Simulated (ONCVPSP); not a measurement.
**neptunium, ONCV: configuration errors across variants**

Np (Z = 93), optimised norm-conserving Vanderbilt (ONCV), made with ONCVPSP 4.0.1 (BLYP, scalar-relativistic). Core [Xe] 4f14 5d10, reference 5f3.5 6s2 6p6 6d1.5 7s2. Waves: 6s+7s: rc 1.95 bohr, ncon 3, nbas 7, qcut 5 1/bohr, 2 projectors; 6p: rc 2.50 bohr, ncon 5, nbas 10, qcut 6 1/bohr, 2 projectors, debl 1 Ha; 6d: rc 3.10 bohr, ncon 4, nbas 9, qcut 6 1/bohr, 2 projectors, debl 2.1 Ha; 5f: rc 1.80 bohr, ncon 4, nbas 9, qcut 9.6 1/bohr, 2 projectors, debl 3.2 Ha. Local part: polynomial inside 1.70 bohr (lpopt 5, dvloc0 -1 Ha). Core correction: none.

All-electron excitation energies from the reference (eV): (1) 5f4 6s2 6p6 6d1 7s2 -1.278; (2) 5f4 6s2 6p6 6d1 7s1 5.464; (3) 5f4 6s2 6p6 6d1 7s0 17.786; (4) 5f3 6s2 6p6 6d1 7s2 8.066.

2 further variants failed, have other tests or another functional or relativity, and are left out.

Errors AE − PS in meV (a dash: test not solved or not reliable):

```csv
change,(1),(2),(3),(4),bound ghosts,GHOST(+) flags above zero
base,-20,-19,-19,+43,none,"s, p"
"s: ncon 5, nbas 9",-21,-22,-24,+40,none,"s, p"
s: qcut 3.6,-16,-12,-5.4,+50,none,"s, p"
"all radii scaled by about 0.95 (s 1.86, p 2.38, d 2.96, f 1.72 bohr); local potential polynomial inside 1.62 bohr (lpopt 5, dvloc0 -1 Ha)",-24,-23,-24,+40,none,"s, p"
```

(1) Give the same row for: local potential polynomial inside 1.70 bohr (lpopt 5, dvloc0 0 Ha).

## Answers

(1) -20, -19, -19, +42; bound ghosts: none; GHOST(+) flags above zero: s.

Timing: 5 timed runs behind this needed 7 to 7.7 s of wall time each (median 7.2 s), on one thread (processor not recorded).
